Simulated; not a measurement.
Np62+, 31 electrons, occupied as [Ar] 3d10 4s2 4p1 (the NIST ground configuration).

Calculated with a radial shooting solver on a logarithmic mesh with Libxc functionals: Dirac Kohn-Sham, BLYP, spin-unpolarised, spherical densities, finite nucleus; open shells fill j = l - 1/2 first; Fermi nuclear charge, rms radius 5.7436 fm.

Energy parts (eV):
total: -695754.18
kinetic: 873996.48
electron-nucleus: -1671716.42
Hartree: 111195.43
exchange-correlation: -9229.67

Orbitals (lengths in bohr, moments of r in powers of bohr):
1s1/2: occ. 2; eigenvalue (eV) -122597.6; <1/r> 124.8; <r^2> 0.0002541
2s1/2: occ. 2; eigenvalue (eV) -26057.00; <1/r> 31.72; <r^2> 0.003721
2p1/2: occ. 2; eigenvalue (eV) -25313.43; <1/r> 31.70; <r^2> 0.002553
2p3/2: occ. 4; eigenvalue (eV) -21255.19; <1/r> 23.13; <r^2> 0.003704
3s1/2: occ. 2; eigenvalue (eV) -9231.589; <1/r> 11.76; <r^2> 0.02329
3p1/2: occ. 2; eigenvalue (eV) -8900.103; <1/r> 11.67; <r^2> 0.02080
3p3/2: occ. 4; eigenvalue (eV) -7921.389; <1/r> 9.408; <r^2> 0.02629
3d3/2: occ. 4; eigenvalue (eV) -7409.753; <1/r> 9.284; <r^2> 0.01951
3d5/2: occ. 6; eigenvalue (eV) -7208.552; <1/r> 8.832; <r^2> 0.02094
4s1/2: occ. 2; eigenvalue (eV) -4559.830; <1/r> 5.716; <r^2> 0.08927
4p1/2: occ. 1; eigenvalue (eV) -4413.364; <1/r> 5.644; <r^2> 0.08636
4p3/2: occ. 0; eigenvalue (eV) -4069.765; <1/r> 4.845; <r^2> 0.1019

The highest occupied level is 4p1/2 at -4413.4 eV. For comparison, the ionisation energy in NIST's Atomic Spectra Database is 4441 eV (theoretical). In exact Kohn-Sham theory the highest level is minus the ionisation energy; the functional's error, spin-orbit coupling or QED terms that a run lacks, the filling of open shells and the uncertainty of a tabulated value can all part the two.

Beside tabulated values, note that spin-unpolarised runs miss the spin-polarisation part of the exchange energy of open shells.

The calculation behind this took 0.09 s on one thread (processor not recorded).
